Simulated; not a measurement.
Values are calculated unless marked as measured or tabulated.
All-electron atom: Lv in [Rn] 5f14 6d10 7p4 6f2 (a chosen configuration; the ground configuration is not known).

Code: a radial shooting solver on a logarithmic mesh with Libxc functionals. Model: Dirac Kohn-Sham, PBEsol, spin-unpolarised, spherical densities, finite nucleus; open shells are shared between the two j in proportion to 2j + 1; Fermi nuclear charge, rms radius 6.12 fm (estimated from 0.836 A^(1/3) + 0.57 fm).

Energy parts (eV):
| part | energy |
|---|---|
| total | -1421125.62 |
| kinetic | 2118976.16 |
| electron-nucleus | -4017382.99 |
| Hartree | 497536.03 |
| exchange-correlation | -20254.82 |

Orbitals (lengths in bohr, moments of r in powers of bohr; r(max) is where P^2 peaks):
\begin{tabular}{lrrrrr}
orbital & occ. & eigenvalue (eV) & <r> & r(max) & small-component weight \\ \hline
1s1/2 & 2 & -210930.4 & 0.009157 & 0.004765 & 2.25e-01 \\
2s1/2 & 2 & -43650.71 & 0.03749 & 0.03224 & 5.62e-02 \\
2p1/2 & 2 & -42726.96 & 0.02865 & 0.02033 & 5.73e-02 \\
2p3/2 & 4 & -29415.74 & 0.04281 & 0.03314 & 4.19e-02 \\
3s1/2 & 2 & -11811.15 & 0.1001 & 0.09353 & 1.98e-02 \\
3p1/2 & 2 & -11319.49 & 0.09194 & 0.08447 & 2.00e-02 \\
3p3/2 & 4 & -8080.762 & 0.1172 & 0.1092 & 1.54e-02 \\
3d3/2 & 4 & -7271.655 & 0.09964 & 0.08220 & 1.53e-02 \\
3d5/2 & 6 & -6745.270 & 0.1063 & 0.08809 & 1.44e-02 \\
4s1/2 & 2 & -3450.713 & 0.2148 & 0.2075 & 7.80e-03 \\
4p1/2 & 2 & -3200.681 & 0.2096 & 0.2013 & 7.76e-03 \\
4p3/2 & 4 & -2266.780 & 0.2553 & 0.2461 & 5.99e-03 \\
4d3/2 & 4 & -1869.963 & 0.2462 & 0.2320 & 5.75e-03 \\
4d5/2 & 6 & -1725.517 & 0.2580 & 0.2432 & 5.40e-03 \\
4f5/2 & 6 & -1206.163 & 0.2369 & 0.1976 & 5.05e-03 \\
4f7/2 & 8 & -1163.159 & 0.2423 & 0.2024 & 4.90e-03 \\
5s1/2 & 2 & -943.4075 & 0.4224 & 0.4116 & 3.02e-03 \\
5p1/2 & 2 & -828.0304 & 0.4270 & 0.4134 & 2.93e-03 \\
5p3/2 & 4 & -553.1606 & 0.5146 & 0.4963 & 2.20e-03 \\
5d3/2 & 4 & -383.1314 & 0.5396 & 0.5098 & 1.95e-03 \\
5d5/2 & 6 & -345.2954 & 0.5646 & 0.5322 & 1.81e-03 \\
6s1/2 & 2 & -202.4326 & 0.8443 & 0.8032 & 9.59e-04 \\
6p1/2 & 2 & -158.2875 & 0.8897 & 0.8355 & 8.65e-04 \\
5f5/2 & 6 & -142.2752 & 0.6345 & 0.5619 & 1.38e-03 \\
5f7/2 & 8 & -133.7364 & 0.6493 & 0.5737 & 1.33e-03 \\
6p3/2 & 4 & -95.3161 & 1.104 & 1.022 & 5.78e-04 \\
6d3/2 & 4 & -42.4476 & 1.338 & 1.177 & 3.90e-04 \\
6d5/2 & 6 & -36.6491 & 1.422 & 1.242 & 3.46e-04 \\
7s1/2 & 0 & -32.6745 & 1.894 & 1.718 & 2.03e-04 \\
7p1/2 & 1.33333 & -21.2012 & 2.160 & 1.914 & 1.53e-04 \\
7p3/2 & 2.66667 & -12.4806 & 2.792 & 2.465 & 9.00e-05 \\
7d3/2 & 0 & -3.2715 & 4.534 & 3.633 & 3.34e-05 \\
7d5/2 & 0 & -2.8926 & 4.899 & 3.888 & 2.89e-05 \\
6f5/2 & 0.857143 & -0.5059 & 8.874 & 8.008 & 1.09e-05 \\
6f7/2 & 1.14286 & -0.4817 & 9.315 & 8.511 & 8.85e-06 \\
\end{tabular}

The highest occupied level is 6f7/2 at -0.482 eV. The configuration is held as typed, so some empty levels lie below it. Summed over all electrons, <r^2> = 282.6 bohr^2, which gives a Langevin (diamagnetic) susceptibility term of -224 x 10^-6 cm^3/mol. The electron density at the nucleus is 5.043e+07 e/bohr^3. The density falls to 0.001 e/bohr^3 at r = 4.76 bohr.

Timing: the calculation behind this took 0.23 s (wall time) on one thread (processor not recorded).
